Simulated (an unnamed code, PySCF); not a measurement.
Al(F)2(OH)(NH3) (AlF₂H₄NO), SMILES N.[OH][Al]([F])[F] (of its parts, which are bonded in the computed structure), neutral, multiplicity 1. Atoms are numbered in the order given.

```xyz
9

Al    -0.0237    -0.2550     0.0000
F      0.7800    -0.6897    -1.4066
F      0.7800    -0.6897     1.4066
O     -1.7371    -0.2074     0.0000
H     -2.3202    -0.9687     0.0000
N      0.2399     1.7285     0.0000
H     -0.6874     2.1612     0.0000
H      0.7465     2.0484     0.8281
H      0.7465     2.0484    -0.8281
```

Coordinates come from a r2SCAN-D4/def2-SVP optimisation. The values are those of a single conformer.

Vertical ionisation energy (IE) and electron affinity (EA) in eV. Rows of orbital energies are one-electron estimates. Where ΔSCF, EOM or ADC give a negative EA the extra electron is unbound and the value depends on the basis.

```json
[
 {"level": "−ε(HOMO), −ε(LUMO), PBE0/def2-TZVP (PySCF)", "IE": "8.52", "EA": "0.24"},
 {"level": "−ε(HOMO), −ε(LUMO), PBE/def2-TZVP (PySCF)", "IE": "…", "EA": "…"},
 {"level": "ΔSCF, PBE0/def2-SVPD (unnamed code), final states of multiplicity 2 and 2", "IE": "11.38", "EA": "-0.48"},
 {"level": "ΔSCF, PBE/def2-SVPD (unnamed code), final states of multiplicity 2 and 2", "IE": "10.84", "EA": "-0.30"}
]
```

**Question.** Fill in the missing entries. (An estimate is asked for; the answer gives what the named calculation found.)

**Answer.** 
- −ε(HOMO), −ε(LUMO), PBE/def2-TZVP (PySCF), IE: 6.75
- −ε(HOMO), −ε(LUMO), PBE/def2-TZVP (PySCF), EA: 1.09

**Question.** What vertical singlet–triplet gap does ΔSCF give with PBE0/def2-SVPD (unnamed code) and with PBE/def2-SVPD (unnamed code)? (An estimate is asked for; the answer gives what the named calculation found.)

**Answer.** 7.09 and 6.61 eV (triplet above singlet where positive).
